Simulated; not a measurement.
Consider the ligand exchange at a Ge–O bond: `C[O][Ge][O]C` + NH₃ → `C[O][Ge][NH2]` + CH₃OH.

Gas-phase electronic energies from the program, PBE0-D4/def2-TZVP geometries. CCSD(T)/CBS is the MP2 limit (def2-TZVPP, def2-QZVPP) plus CCSD(T) − MP2 in def2-TZVPP, frozen cores. This one scheme is used for every species. Functionals use def2-TZVPP. B3LYP here is the variant with VWN-RPA as its local correlation; programs differ in this. HSE06 is defined as in plane-wave codes. For Ge outer-core shells are correlated without core-valence functions, which leaves a few kJ/mol of doubt a bond. Scalar relativity is left out up to krypton. One conformer a species, not always the lowest.

| level | ΔE (kJ/mol) | difference from CCSD(T)/CBS |
| --- | --- | --- |
| LDA (SPW92) | 27.2 | -1.1 |
| PBE-D4 | 30.2 | 1.9 |
| revPBE-D4 | 31.0 | 2.7 |
| r2SCAN-D4 | 29.6 | 1.3 |
| B97M-V | 34.3 | 6.0 |
| B3LYP-D4 | 32.3 | 4.0 |
| r2SCANh-D4 | 28.1 | -0.2 |
| r2SCAN0-D4 | 26.1 | -2.2 |
| BHLYP-D4 | 29.5 | 1.2 |
| ωB97X-V | 29.1 | 0.8 |
| ωB97M-V | 28.9 | 0.6 |
| B2PLYP | 30.5 | 2.2 |
| PBE-QIDH | 25.4 | -2.9 |
| PBE | 27.9 | -0.4 |
| revPBE | 26.9 | -1.4 |
| BLYP | 31.9 | 3.6 |
| r2SCAN | 28.9 | 0.6 |
| PBE0 | 23.9 | -4.4 |
| B3LYP | 28.8 | 0.5 |
| r2SCANh | 27.3 | -1.0 |
| r2SCAN0 | 25.2 | -3.1 |
| HSE06 | 23.8 | -4.5 |
| BHLYP | 26.4 | -1.9 |
| CAM-B3LYP | 28.7 | 0.4 |
| RPA@PBE/def2-TZVPP | 29.7 | 1.4 |
| HF/def2-SVP | 22.4 | -5.9 |
| MP2/def2-SVP | 30.5 | 2.2 |
| CCSD/def2-SVP | 28.5 | 0.2 |
| CCSD(T)/def2-SVP | 30.4 | 2.1 |
| HF/def2-TZVPP | 23.2 | -5.1 |
| MP2/def2-TZVPP | 29.9 | 1.6 |
| SCS-MP2/def2-TZVPP | 29.5 | 1.2 |
| CCSD/def2-TZVPP | 27.2 | -1.1 |
| CCSD(T)/def2-TZVPP | 29.3 | 1.0 |
| HF/def2-QZVPP | 23.5 | -4.8 |
| MP2/def2-QZVPP | 29.4 | 1.1 |
| SCS-MP2/def2-QZVPP | 28.9 | 0.6 |
| HF/CBS(def2) | 23.5 | -4.8 |
| MP2/CBS(def2) | 28.8 | 0.5 |
| CCSD/CBS(def2) | 26.1 | -2.2 |
| CCSD(T)/CBS | 28.3 | 0 |

Largest T1 diagnostic among the species: 0.015.

Leaving LDA and LC-ωPBE aside and taking each functional with its dispersion term where it has one, the values, not all of them listed here, spread over 10.9 kJ/mol, from PBE-QIDH to BLYP-D4. From BLYP to BHLYP (50 % exact exchange), in def2-TZVPP and without D4, ΔE moves by −5.5 kJ/mol.

CCSD(T)/CBS has its own doubt, a few kJ/mol and more with outer-core shells, so smaller differences from it don't rank the levels.

Wall-clock times of runs on species here (4 to 11 atoms): BLYP-D4/def2-TZVPP single point (4 runs), 0.46 to 1.6 s each; PBE0-D4/def2-TZVPP single point (4 runs), 0.46 to 2.3 s each; CCSD(T)/def2-SVP single point (4 runs), 0.51 to 6.5 s each; wB97X-V/def2-TZVPP single point (4 runs), 1.9 to 6 s each; PBE0-D4/def2-TZVP relaxation (4 runs), 2.4 to 20 s each; PBE0-D4/def2-TZVP vibrational analysis (4 runs), 7.5 s to 2 min each. They ran on 2 to 4 threads of AMD EPYC 7R13 or Arm Neoverse V1 (where recorded). Some hosts were shared, so the times are rough. The program was a development build.
